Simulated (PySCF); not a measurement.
## Electron correlation in Db(100+) (dubnium, charge +100)

[He] 2s2 2p1, 2P determinant. Computed with PySCF 2.14 in an uncontracted even-tempered set (17 s from 99 bohr⁻², ratio 2.2; 13 p from 130 bohr⁻², ratio 2.2; 5 d from 470 bohr⁻², ratio 2.4; 5 f from 700 bohr⁻², ratio 2.4; 4 g from 1100 bohr⁻², ratio 2.4), with the spin-free X2C one-electron Hamiltonian (Gaussian nucleus). Frozen: nothing; 5 electrons correlated; the 4 highest virtual orbitals of each spin left out.

```
  level  correlation energy (mhartree)
   CCSD                        -295.30
    (T)                          -0.01
CCSD(T)                        -295.31
```

Diagnostics: T1 = 1.6e-05, D1 = 0.0000, largest double amplitude 0.008.

Question: Is a single reference adequate?

Answer: Yes, within this model without spin-orbit coupling: T1 lies below 0.03 and no double amplitude reaches 0.07.

At this charge the one-electron X2C treatment keeps the bare 1/r₁₂, with no two-electron picture change or Breit term. That inflates the 1s pair energies well beyond their four-component values; and a scalar Hamiltonian misses the large spin-orbit splitting of the p shells, which matters for ns² → np² pairs.

Time and hardware: the PySCF run behind this took 65 s (wall time) on 2 threads of Intel Xeon Platinum 8375C. The host was shared with other jobs. Work shared with other runs, such as the integrals, isn't counted.
